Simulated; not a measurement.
Reactions of CH3AlCl2Se (`C[Se][Al]([Cl])[Cl]`).

Isolated molecules relaxed with PBE0-D4/def2-TZVP; ΔE leaves out vibrations. CCSD(T)/CBS is the MP2 limit (def2-TZVPP, def2-QZVPP) plus CCSD(T) − MP2 in def2-TZVPP, frozen cores. This one scheme is used for every species. DFT in def2-TZVPP. For Ge, Se outer-core shells are correlated without core-valence functions, which leaves a few kJ/mol of doubt a bond. Scalar relativity is left out up to krypton. One conformer a species, not always the lowest.

```tsv
reaction	CCSD/CBS(def2) (kJ/mol)	PBE-D4 (kJ/mol)
`C[Se][Al]([Cl])[Cl]` + `FBF` → `C[Se]B(F)F` + `[Cl][AlH][Cl]`	64	56
`C[Se][Al]([Cl])[Cl]` + `N[CH2][GeH3]` → `C[Se]CN` + `[Cl][Al]([Cl])[GeH3]`	88	68
`C[Se][Al]([Cl])[Cl]` + `[CH3][AlH2]` → `[CH3][AlH][Se]C` + `[Cl][AlH][Cl]`	-11	-11
`C[Se][Al]([Cl])[Cl]` + `[SiH3][Se][GeH3]` → `C[Se][Se][SiH3]` + `[Cl][Al]([Cl])[GeH3]`	129	109
`C[Se][Al]([Cl])[Cl]` + `ClBCl` → `C[Se]B(Cl)Cl` + `[Cl][AlH][Cl]`	47	39
`C[Se][Al]([Cl])[Cl]` + `[SiH3]N[SiH2]Cl` → `CN([SiH3])[SiH2]Cl` + `[Cl][Al]([Cl])[SeH]`	30	30
`C[Se][Al]([Cl])[Cl]` + `N=C=O` → `O=C=[N][Al]([Cl])[Cl]` + `C[SeH]`	-23	-8
```

(1) Give the CCSD(T)/CBS values in the same order. (Best estimate.)

Largest T1 diagnostic: 0.018, for `N=C=O`.

Answers

(1) Computed: 64, 86, -11, 127, 44, 31, -19 kJ/mol.

Wall-clock times of runs on species here (4 to 13 atoms): PBE-D4/def2-TZVPP single point (19 runs), 0.75 to 3.7 s each; PBE0-D4/def2-TZVP vibrational analysis (18 runs), 11 s to 3 min each. They ran on 2 to 4 threads of various AMD EPYC, Arm Neoverse and Intel Xeon processors (where recorded). Some hosts were shared with other jobs. The program was a development build.
